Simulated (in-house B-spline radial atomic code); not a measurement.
# Th: [Rn] 6d2 7s2

All numbers are computed (Dirac-Kohn-Sham BP86, spherical fractional occupations; Fermi nucleus of rms radius 5.7848 fm) with a radial B-spline atomic code at the basis-set limit, not measured.

Screening seen three ways: the hydrogenic charge with the same mean radius, Z_r = [3n² - l(l+1)]/(2<r>), the one with the same energy, Z_e = n√(-2ε), and Slater's rules. Values are occupation-weighted means over j. An effective charge above Z reflects the relativistic contraction of the inner shells.

```tsv
shell	electrons	ε (eV)	<r> (bohr)	Z_r	Z_e	Slater
1s	2	-109680	0.01411	106.33	89.78	89.70
2s	2	-20317	0.05847	102.61	77.29	85.85
2p	6	-17307	0.05409	92.44	71.33	85.85
3s	2	-5091.3	0.1521	88.75	58.03	78.75
3p	6	-4235.1	0.155	80.65	52.93	78.75
3d	10	-3339.1	0.1422	73.84	47.00	68.85
4s	2	-1279.7	0.3316	72.37	38.79	62.25
4p	6	-995.33	0.3543	64.91	34.21	62.25
4d	10	-664.32	0.3709	56.62	27.95	50.85
4f	14	-327.89	0.3708	48.55	19.64	39.45
5s	2	-281.69	0.6983	53.70	22.75	32.35
5p	6	-193.77	0.7814	46.71	18.87	32.35
5d	10	-90.495	0.9306	37.07	12.90	18.85
6s	2	-45.695	1.538	35.11	11.00	12.25
6p	6	-24.035	1.871	28.33	7.97	12.25
7s	2	-4.5454	4.059	18.11	4.05	3.15
6d	2	-3.2073	3.159	16.14	2.91	3.65
```

The least bound orbital is 6d5/2 at -3 eV, while the most diffuse is 7s1/2 (<r> = 4.059 bohr against 3.228 bohr): energy order and size order differ.

Spin-orbit splittings of the orbital energies (j = l + 1/2 above j = l - 1/2 when positive): 2p 3434 eV, 3p 786.3 eV, 3d 161.4 eV, 4p 202.6 eV, 4d 37.49 eV, 4f 9.556 eV, 5p 46.44 eV, 5d 6.835 eV, 6p 7.84 eV, 6d 0.5189 eV.

For the 1s electron the small component carries 12.1 % of the norm, the zero-frequency Breit interaction raises the level by 473.4 eV, self-energy by 320.7 eV, and vacuum polarisation lowers it by 77.43 eV.

The density falls to 0.001 bohr⁻³ at 5.477 bohr; Σ<r²> = 110.15 bohr² gives, by the non-relativistic formula and without the paramagnetism of open shells, a Langevin diamagnetic susceptibility of -87.24×10⁻⁶ cm³/mol.

Timing: the run behind this took 2.8 s (wall time) on one thread (processor not recorded).
